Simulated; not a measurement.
One start relaxed at several levels (unnamed code in def2-TZVP with def2 ECPs; PBE unrestricted, r2SCAN unrestricted, B3LYP (VWN5) unrestricted, PBE0 unrestricted): RuF6, multiplicity 1.

```xyz
7

Ru    -0.0192    -0.0256     0.0094
F      1.0951    -0.4122    -1.3925
F     -1.0920     0.4680     1.4118
F     -1.1470     0.7863    -1.1764
F     -0.8946    -1.6001    -0.2427
F      0.8905     1.5933     0.1991
F      1.1672    -0.8098     1.1912
```
Charge 0, spin multiplicity 1.

Bonds are judged by distance (1.2 times the sum of covalent radii, 1.32 for bridging hydrogen, 1.5 where pieces are held stiffly; atoms across a flat four-ring of two O, N, S or halogen bridges, and doubly bridged s-block atoms, are not joined).

The multiplicity alone is fixed; the levels may sit in different spatial states.

| level | first stationary point | lowering from it (kcal/mol) | final structure | point group | F–Ru bonds (Å) | lowest mode (cm⁻¹) | rough cost (core-s, shared machine) |
|---|---|---|---|---|---|---|---|
| PBE | minimum | 0.0 | same bonds, octahedral | C2h | 1.837 to 1.846 | 159 | 1000 |
| r2SCAN | minimum | 0.0 | same bonds, octahedral | C2h | 1.814 to 1.828 | 156 | 2000 |
| B3LYP (VWN5) | minimum | 0.0 | same bonds, octahedral | D2h | 1.814 to 1.830 | 146 | 1000 |
| PBE0 | minimum | 0.0 | same bonds, octahedral | D2h | … | … | 1000 |

Q: Estimate the withheld PBE0 entries.

A: 
- PBE0, F–Ru bonds (Å): 1.797 to 1.813
- PBE0, lowest mode (cm⁻¹): 145

With <S²> = 1.00, this M_S = 0 solution mixes singlet and triplet and is not a pure singlet. Spin–orbit coupling is left out, which matters for heavy atoms.
PBE: At this level the state lies 5.47 kcal/mol above the end found at multiplicity 3.
r2SCAN: At this level the state lies 8.03 kcal/mol above the end found at multiplicity 3.
B3LYP (VWN5): At this level the state lies 6.61 kcal/mol above the end found at multiplicity 3.
PBE0: At this level the state lies 7.00 kcal/mol above the end found at multiplicity 3.
